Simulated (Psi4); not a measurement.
CHCl₂, charge +1, singlet, geometry from GFN2-xTB (a state made from the parent by changing its charge); CCSD(T)/def2-SVP in Psi4.

Here is a job for Psi4.
```
memory 2 GB

molecule {
1 1
  Cl   -1.43456791   -0.16093157    0.09373424
  C    -0.00371630    0.60436866   -0.03275166
  Cl    1.43649532   -0.15251592   -0.07674804
  H    -0.01046814    1.70239539   -0.09225541
}

set basis def2-svp

energy('ccsd(t)')
print_variables()
```

Q: Predict the main parts of the log of this Psi4 run.

A: 
```
   => Loading Basis Set <=

    Name: DEF2-SVP
    Role: ORBITAL
    Keyword: BASIS

         ---------------------------------------------------------
                                   SCF
               by Justin Turney, Rob Parrish, Andy Simmonett
                          and Daniel G. A. Smith
                              RHF Reference
         ---------------------------------------------------------

  ==> Geometry <==

    Molecular point group: c1
    Full point group: C1

    Geometry (in Angstrom), charge = 1, multiplicity = 1:

       Center              X                  Y                   Z               Mass
    ------------   -----------------  -----------------  -----------------  -----------------
         CL          -1.437670723440    -0.137109541740     0.000000000055    34.968852682000
         C           -0.001844160265     0.629324757635     0.000000000055    12.000000000000
         CL           1.438449591915    -0.128681420907     0.000000000055    34.968852682000
         H           -0.005066567704     1.728978612033    -0.000000004466     1.007825032230

  Running in c1 symmetry.

  Rotational constants: A =      1.87294  B =      0.11655  C =      0.10973 [cm^-1]
  Rotational constants: A =  56149.37723  B =   3494.20180  C =   3289.49500 [MHz]
  Nuclear repulsion =  130.034713428441705

  Charge       = 1
  Multiplicity = 1
  Electrons    = 40
  Nalpha       = 20
  Nbeta        = 20

  ==> Algorithm <==

  SCF Algorithm Type is PK.
  DIIS enabled.
  MOM disabled.
  Fractional occupation disabled.
  Guess Type is SAD.
  Energy threshold   = 1.00e-08
  Density threshold  = 1.00e-08
  Integral threshold = 1.00e-12

  ==> Primary Basis <==

  Basis Set: DEF2-SVP
    Blend: DEF2-SVP
    Number of shells: 25
    Number of basis functions: 55
    Number of Cartesian functions: 58
    Spherical Harmonics?: true
    Max angular momentum: 2

  ==> Integral Setup <==

  Using in-core PK algorithm.
   Calculation information:
      Number of atoms:                   4
      Number of AO shells:              25
      Number of primitives:             53
      Number of atomic orbitals:        58
      Number of basis functions:        55

      Integral cutoff                 1.00e-12
      Number of threads:                 1

  Performing in-core PK
  Using 2373140 doubles for integral storage.
  We computed 49105 shell quartets total.
  Whereas there are 52975 unique shell quartets.

  ==> DiskJK: Disk-Based J/K Matrices <==

[...]
  @RHF Final Energy:  -956.76747854056475
    Total Energy =                       -956.7674785405647526
[...]
             16  16        -0.0053233451

    Largest TIjAb Amplitudes:
     16  16   0   0        -0.0695464934
     19  19   0   0        -0.0638205281
     15  15   3   3        -0.0370279612
     15  16   3   0         0.0314659305
     16  15   0   3         0.0314659305
     13  13   0   0        -0.0298642233
     14  14   2   2        -0.0279914824
     14  16   2   0         0.0217531727
     16  14   0   2         0.0217531727
     15  19   1   0         0.0216800206

    SCF energy       (wfn)                    = -956.767478540564753
    Reference energy (file100)                = -956.767478540564866

    Opposite-spin MP2 correlation energy      =   -0.306910649586936
    Same-spin MP2 correlation energy          =   -0.111105539528340
    Singles MP2 correlation energy            =   -0.000000000000000
    MP2 correlation energy                    =   -0.418016189115277
      * MP2 total energy                      = -957.185494729680158

    Opposite-spin CCSD correlation energy     =   -0.341787113402503
    Same-spin CCSD correlation energy         =   -0.103688910713696
    Singles CCSD correlation energy           =    0.000000000000000
    CCSD correlation energy                   =   -0.445476024116199
      * CCSD total energy                     = -957.212954564681013

            **************************
            *                        *
            *        CCTRIPLES       *
            *                        *
            **************************

    Wave function   =    CCSD_T
    Reference wfn   =      RHF

    Nuclear Rep. energy (wfn)                =  130.034713428441705
    SCF energy          (wfn)                = -956.767478540564753
    Reference energy    (file100)            = -956.767478540564866
    CCSD energy         (file100)            =   -0.445476024116199
    Total CCSD energy   (file100)            = -957.212954564681013

    Number of ijk index combinations:             1540
    Approx. words needed per explicit thread:          171500
    Number of threads for explicit ijk threading:    1

    MKL num_threads set to 1 for explicit threading.

    (T) energy                                =   -0.015922665986406
      * CCSD(T) total energy                  = -957.228877230667422

  Variable Map:
  ----------------------------------------------------------------------------
[...]
  Array Variable Map:
  ----------------------------------------------------------------------------
[...]
[...]
```
